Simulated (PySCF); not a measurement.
# Four-centre ligand exchange

Start structure (CH6AlFS, singlet), relaxed at PBE0-D4/def2-TZVP:

Al1  (0.086, -0.903, 0.018)
H2  (-0.337, -1.996, -1.056)
C3  (1.567, 0.341, -0.247)
F4  (-0.324, -1.272, 1.600)
H5  (-2.791, -0.239, 0.163)
S6  (-1.919, 0.658, -0.327)
H7  (1.570, 0.760, -1.258)
H8  (2.526, -0.171, -0.114)
H9  (1.552, 1.173, 0.463)
H10  (-1.777, 1.262, 0.866)
(Å)

The step: CH₄AlF ([CH3][AlH][F]) + H₂S → CH₄AlFS ([CH3][Al]([F])[SH]) + H₂; bonds formed: H2–H5; dative contacts that become bonds: Al1–S6; bonds broken: Al1–H2, H5–S6. Program: PySCF 2.14 with density fitting (its default auxiliary sets; JK sets also for MP2 and CCSD(T)). Basis: def2-TZVPP and def2-QZVPP. Cores are frozen in the correlated methods. Extrapolation: Hartree–Fock as exp(−7.88 √X), correlation as X^−2.97. Energies below are by CCSD(T) at an estimated basis limit (MP2 extrapolated from triple and quadruple zeta, plus CCSD(T) − MP2 in triple zeta).

Question: What are the electronic barrier and the energy of the step, from the start structure to the end structure? (An estimate is asked for; the value comes from the calculation.)

Answer: The calculation gives: Barrier 0.667 eV; step energy -0.581 eV (downhill); reverse barrier, their difference, 1.249 eV. Barrier and step energy count from the start structure, the reverse barrier from the end structure.

The saddle point: One imaginary mode of 917i cm⁻¹.
```json
{"pair": "Al1–S6", "start (Å)": "2.56", "saddle (Å)": "2.41", "end (Å)": "2.18"}
{"pair": "H2–H5", "start (Å)": "3.26", "saddle (Å)": "1.19", "end (Å)": "0.75"}
{"pair": "Al1–H2", "start (Å)": "1.59", "saddle (Å)": "1.70", "end (Å)": "2.46"}
{"pair": "H5–S6", "start (Å)": "1.34", "saddle (Å)": "1.58", "end (Å)": "3.16"}
```

Zero-point energy (harmonic, PBE0-D4): ZPE is 1.710 eV at the start and 1.662 eV at the saddle, so the barrier goes from 0.667 to 0.619 eV.

First-order rate constant out of the start structure at 298 K by transition-state theory, with harmonic vibrational free energies alone and no tunnelling: ΔA‡ = 0.659 eV, so k = (kB T/h) exp(−ΔA‡/kB T) ≈ 10^2 s⁻¹ (an order of magnitude at best: rotation, the number of equivalent paths and anharmonicity are left out).

The T1 diagnostic stays at or below 0.012.

Exchanges of this kind with a chalcogen hydride build sulfide and selenide films.

Labels in which every atom is bracketed show which atoms are joined, not bond orders.

For scale, one of the runs: CCSD(T)/def2-TZVPP, 230 basis functions, launched by `OMP_NUM_THREADS=4 python run.py`. Time: 17 min of wall clock on 4 CPU threads of an Intel Xeon; the host was shared. Peak host memory: 3.9 GiB.
